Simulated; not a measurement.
## One reagent, a row of partners

Four-centre ligand exchange: AlH₃O₃ ([OH][Al]([OH])[OH]) meets different reagents, and the same bond of it breaks. Each row is one chosen step, not always the lowest open to these reactants.

Gas-phase electronic energies, without zero-point energy, by CCSD(T) at an estimated basis limit (MP2 extrapolated from triple and quadruple zeta, plus CCSD(T) − MP2 in triple zeta); the program, def2-TZVPP and QZVPP, frozen cores, on PBE0-D4/def2-TZVP structures. Extrapolation: Hartree–Fock as exp(−7.88 √X), correlation as X^−2.97. All energies, in eV, count from the separated reactants, without counterpoise correction; the start and end structures are the complexes reached by relaxing down from the saddle, and deeper ones may exist. Brackets give SMILES, or, where every atom is bracketed, only which atoms are joined. Steps whose reference was doubtful or whose search ended elsewhere are left out.

| reactants | products | broken | formed | start structure | saddle | end structure |
| --- | --- | --- | --- | --- | --- | --- |
| AlH₃O₃ ([OH][Al]([OH])[OH]) + CH₄O ([CH3][OH]) | CH₅AlO₃ ([CH3][O][Al]([OH])[OH]) + H₂O, still joined by a dative Al–O bond | Al–O, H–O | Al–O, H–O | -1.101 | -0.523 | -0.934 |
| AlH₃O₃ ([OH][Al]([OH])[OH]) + NH₃ | AlNH₄O₂ ([NH2][Al]([OH])[OH]) + H₂O, still joined by a dative Al–O bond | Al–O, H–N | Al–N, H–O | -1.309 | -0.147 | -0.366 |
| AlH₃O₃ ([OH][Al]([OH])[OH]) + CH₅N ([CH3][NH2]) | CH₆AlNO₂ ([CH3][NH][Al]([OH])[OH]) + H₂O, still joined by a dative Al–O bond | Al–O, H–N | Al–N, H–O | -1.459 | -0.158 | -0.321 |
| AlH₃O₃ ([OH][Al]([OH])[OH]) + H₂ | AlH₃O₂ ([OH][AlH][OH]) + H₂O, still joined by a dative Al–O bond | Al–O, H–H | Al–H, H–O | -0.068 | ? | 0.236 |
| AlH₃O₃ ([OH][Al]([OH])[OH]) + CH₄ | CH₅AlO₂ ([CH3][Al]([OH])[OH]) + H₂O, still joined by a dative Al–O bond | Al–O, C–H | Al–C, H–O | -0.090 | 1.427 | 0.505 |

(1) What is the height of the saddle for AlH₃O₃ ([OH][Al]([OH])[OH]) + H₂? (An estimate is asked for; the value comes from the calculation.)

No T1 diagnostic of these runs exceeds 0.013.

For scale, one of the runs: CCSD(T)/def2-TZVPP, 309 basis functions, launched by `dft run in.yaml --threads 8 --pin off --events-out ev --progress --plain --max-ram 19148MiB`. The run took 5.9 min on 8 CPU threads of an Intel Xeon (shared host), with 12 GiB of host memory at its peak.

Results:

(1) Computed: 1.056 eV relative to the separated reactants, between the members at -0.147 and 1.427; above its start structure the barrier is 1.056 − (-0.068) ≈ 1.123 eV.
